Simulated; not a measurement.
Si4C5. The state is a singlet with charge 0. Geometry PBE0-D4/def2-SVP, basis def2-TZVP.

```
atom   x (Å)   y (Å)   z (Å)
 Si1  -1.821  -0.949  -1.358
 Si2  -0.406   0.632  -2.557
 Si3  -1.111  -1.849   1.086
 Si4   1.551  -0.304   1.955
  C5  -0.239  -0.445  -0.443
  C6   0.451  -1.101   0.619
  C7   0.501   1.633   0.243
  C8   1.256   1.419   1.217
  C9  -0.182   0.964  -0.763
```

| run | HOMO (eV) | LUMO (eV) |
| --- | --- | --- |
| A | -5.28 | -4.19 |
| B | -5.48 | -4.16 |
| C | -6.26 | -3.43 |
| D | -5.88 | -3.81 |

HSE06 is defined as in plane-wave codes, on full-range PBE exchange. Another isomer (singlet) lies 0.38 eV lower at PBE0-D4/def2-TZVP; other spin states weren't run for this one.

Question: The runs used HSE06, PBE, PBE0, r2SCAN. Estimate which is which.

Answer: A PBE (0 % exact exchange); B r2SCAN (0 % exact exchange); C PBE0 (25 % exact exchange); D HSE06 (range-separated). Exact exchange lowers occupied and raises empty levels; among semilocal functionals meta-GGAs tend to open the gap a little, and such runs are hard to tell apart. The gap grows from 1.09 eV (PBE) to 2.83 eV (PBE0). The restricted singlet is unstable towards broken spin symmetry in Hartree–Fock (as tested in another run); at PBE-D4/def2-TZVP, r2SCAN-D4/def2-TZVP, PBE0-D4/def2-TZVP, HSE06-D4/def2-TZVP this wasn't settled.

Cost: 4 timed runs behind this (inputs of 9 atoms) needed 5 to 10 s of wall time each, on 4 threads of Intel Xeon Platinum 8488C. Among them: PBE-D4/def2-TZVP single point, 5 s; r2SCAN-D4/def2-TZVP single point, 7 s; PBE0-D4/def2-TZVP single point, 10 s. The times give a sense of scale, and aren't a controlled comparison. The hosts were shared, so the times are rough. The program was a development build.
